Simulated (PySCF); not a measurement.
## Shieldings and the share of exact exchange

Molecule: `C=CC#[C][GaH2]`, C$_{4}$H$_{5}$Ga.

Geometry:
```json
{"atom": "C1", "x (Å)": "-2.288", "y (Å)": "0.908", "z (Å)": "0.120"}
{"atom": "C2", "x (Å)": "-1.592", "y (Å)": "-0.236", "z (Å)": "0.214"}
{"atom": "C3", "x (Å)": "-0.174", "y (Å)": "-0.302", "z (Å)": "0.269"}
{"atom": "C4", "x (Å)": "1.050", "y (Å)": "-0.385", "z (Å)": "0.318"}
{"atom": "Ga5", "x (Å)": "2.955", "y (Å)": "-0.500", "z (Å)": "0.401"}
{"atom": "H6", "x (Å)": "-1.786", "y (Å)": "1.878", "z (Å)": "0.080"}
{"atom": "H7", "x (Å)": "-3.380", "y (Å)": "0.897", "z (Å)": "0.085"}
{"atom": "H8", "x (Å)": "-2.127", "y (Å)": "-1.192", "z (Å)": "0.254"}
{"atom": "H9", "x (Å)": "3.605", "y (Å)": "-1.898", "z (Å)": "0.660"}
{"atom": "H10", "x (Å)": "3.788", "y (Å)": "0.810", "z (Å)": "0.208"}
```

GIAO shieldings (ppm, equivalent atoms averaged) in PySCF 2.14.0 with density-fitted response routines on the PBE0-D3(BJ)/def2-SVP geometry, basis pcSseg-2, gas phase, non-relativistic:

| functional | exact exchange (%) | σ(C1) | σ(C3) | σ(C4) | σ(Ga5) |
| --- | --- | --- | --- | --- | --- |
| BLYP | 0 | 33.0 | 49.5 | 55.9 | 1168.9 |
| BP86 | 0 | 36.1 | 53.8 | 60.3 | 1169.9 |
| PBE | 0 | 35.9 | 53.5 | 60.3 | 1182.8 |
| PBE0 | 25 | 38.5 | 60.0 | 68.3 | 1266.9 |
| mPW1PW91 | 25 | 38.0 | 59.8 | 67.7 | 1264.8 |
| BHandHLYP | 50 | 38.5 | 61.6 | 70.8 | 1331.4 |
| HF | 100 | 46.5 | 72.0 | 82.7 | 1496.4 |

Question: Fit each shielding as a line in the percentage of exact exchange.

Answer: σ(C1) = 35.0 + 0.11 x (rms 1.2 ppm); σ(C3) = 53.1 + 0.19 x (rms 1.8 ppm); σ(C4) = 59.8 + 0.24 x (rms 2.0 ppm); σ(Ga5) = 1177.1 + 3.21 x (rms 7.0 ppm). The functionals also differ in their semilocal parts, which the line can't hold; Hartree–Fock has no correlation at all.

Question: What does the line predict for B3LYP (20 %), and what does the run give?

Answer: σ(C1): 37.2 predicted, 35.0 computed; σ(C3): 56.9 predicted, 54.9 computed; σ(C4): 64.6 predicted, 62.6 computed; σ(Ga5): 1241.3 predicted, 1232.6 computed ppm.

Run times: 8 timed runs behind this (inputs of 10 atoms) needed 20 to 40 s of wall time each (median 33 s), on one thread of Arm Neoverse V2. For example: HF/pcSseg-2 NMR shielding, 20 s; PBE0/pcSseg-2 NMR shielding, 30 s; B3LYP/pcSseg-2 NMR shielding, 31 s; BHandHLYP/pcSseg-2 NMR shielding, 34 s; BP86/pcSseg-2 NMR shielding, 40 s; BLYP/pcSseg-2 NMR shielding, 40 s. Each time covers all that its run computed. The hosts were shared with other jobs, which can slow a run.
